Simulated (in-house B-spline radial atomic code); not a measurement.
Whole-atom quantities along the 92-electron series, configuration [Rn] 5f6. Computed with a radial B-spline atomic code at the basis-set limit: non-relativistic Hartree-Fock, average of the configuration, point nuclei.

For ions that NIST doesn't list, the configuration is carried over from the isoelectronic series.

This level leaves out relativity, spin-orbit splitting included, which matters for heavy ions.

```tsv
ion	Z	E/Z² (Eh)	Σ<r²> (bohr²)	n(0)/Z³ (bohr⁻³)	Lamb diamagnetic shielding (ppm)	repulsion over attraction
Pu2+	94	-3.0566	58.805	0.7222	12095.1	0.15667
Am3+	95	?	?	?	?	?
Cm4+	96	-3.0805	48.872	0.72276	12427.9	0.15525
Bk5+	97	-3.0922	45.182	0.72303	12593.7	0.15448
Cf6+	98	?	?	?	?	?
Es7+	99	-3.1152	39.305	0.72356	12924.5	0.15288
Fm8+	100	-3.1265	36.905	0.72382	13089.6	0.15206
Md9+	101	-3.1376	34.774	0.72408	13254.6	0.15122
No10+	102	-3.1486	32.865	0.72434	13419.4	0.15038
Lr11+	103	-3.1595	31.143	0.72459	13584	0.14952
Rf12+	104	-3.1702	29.58	0.72484	13748.6	0.14867
Db13+	105	?	?	?	?	?
Sg14+	106	-3.1912	26.846	0.72532	14077.4	0.14694
Bh15+	107	-3.2015	25.642	0.72556	14241.6	0.14608
Hs16+	108	-3.2117	24.53	0.7258	14405.8	0.14522
Mt17+	109	-3.2217	23.499	0.72603	14570	0.14435
Ds18+	110	-3.2316	22.541	0.72626	14734	0.14349
Rg19+	111	-3.2414	21.648	0.72648	14898	0.14263
Cn20+	112	-3.2511	20.813	0.7267	15062	0.14178
Fl22+	114	-3.27	19.298	0.72714	15389.8	0.14008
Mc23+	115	-3.2793	18.609	0.72736	15553.6	0.13924
Lv24+	116	-3.2884	17.959	0.72757	15717.4	0.1384
Ts25+	117	-3.2975	17.347	0.72777	15881.1	0.13756
Og26+	118	-3.3064	16.768	0.72798	16044.8	0.13673
```

Task: Fill in the row of Am3+.

Result: E/Z² (Eh): -3.0686; Σ<r²> (bohr²): 53.298; n(0)/Z³ (bohr⁻³): 0.72248; Lamb diamagnetic shielding (ppm): 12261.7; repulsion over attraction: 0.15598.

Task: Fill in the row of Cf6+.

Result: E/Z² (Eh): -3.1038; Σ<r²> (bohr²): 42.035; n(0)/Z³ (bohr⁻³): 0.7233; Lamb diamagnetic shielding (ppm): 12759.2; repulsion over attraction: 0.15369.

Task: Fill in the row of Db13+.

Result: E/Z² (Eh): -3.1808; Σ<r²> (bohr²): 28.153; n(0)/Z³ (bohr⁻³): 0.72508; Lamb diamagnetic shielding (ppm): 13913; repulsion over attraction: 0.14781.

Task: With what power of Z does the column «Σ<r²> (bohr²)» change over this range?

Result: A fit of the logarithm of its size against log Z from Z = 94 to 118 has slope -5.30. Unscreened non-relativistic hydrogenic orbitals would give -2.

Run times: 24 timed runs behind this needed 0.08 to 0.33 s of wall time each (median 0.14 s), on one thread (processor not recorded).
